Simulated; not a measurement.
Reaction (ligand exchange at the In–S bond): `[CH3][In]([NH2])[SH]` + NH₃ → `[CH3][In]([NH2])[NH2]` + H₂S

Calculated with an electronic-structure code (gas phase, PBE0-D4/def2-TZVP geometries, no zero-point term in ΔE). CCSD(T)/CBS adds triple-zeta CCSD(T) − MP2 to the extrapolated MP2 energy (def2 sets, frozen cores). This one scheme is used for every species. DFT in def2-TZVPP. B3LYP here is the variant with VWN-RPA as its local correlation; programs differ in this. HSE06 is defined as in plane-wave codes. def2 core potentials past Kr. For In outer-core shells are correlated without core-valence functions, which leaves a few kJ/mol of doubt a bond. One conformer a species, not always the lowest.

`[CH3][In]([NH2])[SH]`:

Z-matrix (Å, degrees):
```
C
In 1 2.137
H 1 1.091 2 109.5
H 1 1.090 2 110.1 3 119.3
H 1 1.089 2 110.2 3 -120.1
N 2 2.018 1 124.7 3 -58.2
S 2 2.397 1 121.7 3 116.4
H 6 1.008 2 119.5 1 -164.1
H 6 1.009 2 119.7 1 -23.8
H 7 1.343 2 94.0 1 -177.1
```

NH₃:

Cartesian coordinates in Å:
```
N -0.032 -0.173 0.220
H 0.942 0.051 0.058
H -0.390 -0.581 -0.636
H -0.520 0.703 0.358
```

`[CH3][In]([NH2])[NH2]`:

Cartesian coordinates in Å:
```
C 1.448 -0.666 -1.167
In -0.124 0.038 0.102
N 0.111 0.390 2.082
N -2.063 0.140 -0.473
H 1.046 -1.323 -1.938
H 2.189 -1.211 -0.583
H 1.940 0.179 -1.651
H 1.028 0.601 2.444
H -0.577 0.939 2.574
H -2.287 0.220 -1.453
H -2.712 0.693 0.065
```

H₂S:

Cartesian coordinates in Å:
```
S 0.172 -0.020 -0.595
H -0.333 0.940 0.194
H 0.160 -0.919 0.400
```

```tsv
level	ΔE (kJ/mol)	difference from CCSD(T)/CBS
LDA (SPW92)	88.4	1.3
r2SCAN-D4	94.0	6.9
PBE0-D4	95.8	8.7
r2SCAN0-D4	96.5	9.4
HSE06-D4	96.1	9.0
CAM-B3LYP-D4	86.0	-1.1
B2PLYP	88.6	1.5
PBE-QIDH	94.0	6.9
PBE	91.6	4.5
revPBE	92.1	5.0
PBE0	94.8	7.7
B3LYP	89.2	2.1
r2SCAN0	96.1	9.0
CAM-B3LYP	84.9	-2.2
RPA@PBE/def2-TZVPP	81.6	-5.5
SCS-MP2/def2-QZVPP	86.2	-0.9
CCSD(T)/CBS	87.1	0
```

Largest T1 diagnostic among the species: 0.013.

From BLYP to BHLYP (50 % exact exchange), in def2-TZVPP and without D4, ΔE moves by +5.5 kJ/mol. In def2-TZVPP, CCSD(T) changes the Hartree–Fock value by −8.1 kJ/mol (the triples alone add +0.2 kJ/mol) and MP2 changes it by −5.6 kJ/mol. Leaving LDA and LC-ωPBE aside and taking each functional with its dispersion term where it has one, the values spread over 10.4 kJ/mol, from CAM-B3LYP-D4 to r2SCAN0-D4. LDA lies −3.2 kJ/mol from PBE without D4.

CCSD(T)/CBS has its own doubt, a few kJ/mol and more with outer-core shells, so smaller differences from it don't rank the levels.

Wall times of runs on species here (3 to 11 atoms): PBE0-D4/def2-TZVPP single point (4 runs), 0.25 to 4.2 s each; LC-wPBE/def2-TZVPP single point (3 runs), 0.75 to 4 s each; r2SCAN0-D4/def2-TZVPP single point (4 runs), 0.55 to 7 s each; PBE0-D4/def2-TZVP relaxation (4 runs), 0.6 to 32 s each; CCSD(T)/def2-TZVPP single point (4 runs), 0.3 s to 11 min each; PBE0-D4/def2-TZVP vibrational analysis (4 runs), 2.9 s to 3.9 min each. They ran on 2 to 4 threads of AMD EPYC 7R13 or Intel Xeon 6975P-C (where recorded). Some hosts were shared, so the times are rough. The program was a development build.
